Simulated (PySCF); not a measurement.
# Ionisation energy of Fr⁷¹⁺ by level of theory

Fr⁷¹⁺ [Ne] 3s2 3p4 [3p1/2^2 3p3/2^2, M_J = 2] → Fr⁷²⁺ [Ne] 3s2 3p3 [3p1/2^2 3p3/2^1, M_J = 3/2], as a difference of total energies. All numbers are calculated (PySCF 2.14, the two-component X2C-1e Hamiltonian, in an even-tempered Gaussian basis (17 s from 26 bohr⁻², ratio 2.4; 15 p from 34 bohr⁻², ratio 2.4; 4 d from 120 bohr⁻², ratio 2.6; 4 f from 180 bohr⁻², ratio 2.6)). Correlated levels: 1s2 frozen; the 50 highest virtual spinors dropped. "Screened" scales the spin-orbit matrix elements by Boettger's factors to mimic the two-electron term; Breit and QED terms are absent.

| method | ionisation energy (eV) |
| --- | --- |
| GHF (spin-free) | 9005.8 |
| GMP2 (spin-free) | 9007.2 |
| GHF (screened spin-orbit) | 8809.5 |
| GMP2 (screened spin-orbit) | 8810.1 |

Breit and QED terms and the two-electron picture change are absent.

The spin-free rows relax to the high-spin LS determinant and lack the spin-orbit shift.

The labels give the starting determinants; with spin-orbit coupling the two ends relaxed to ⟨J²⟩ = 6.00, ⟨L²⟩ = 3.37, ⟨S²⟩ = 1.43 and ⟨J²⟩ = 3.75, ⟨L²⟩ = 2.67, ⟨S²⟩ = 1.50.

For comparison: 8800 ± 60 eV (theoretical estimate listed by NIST; NIST Atomic Spectra Database, ionization energies).
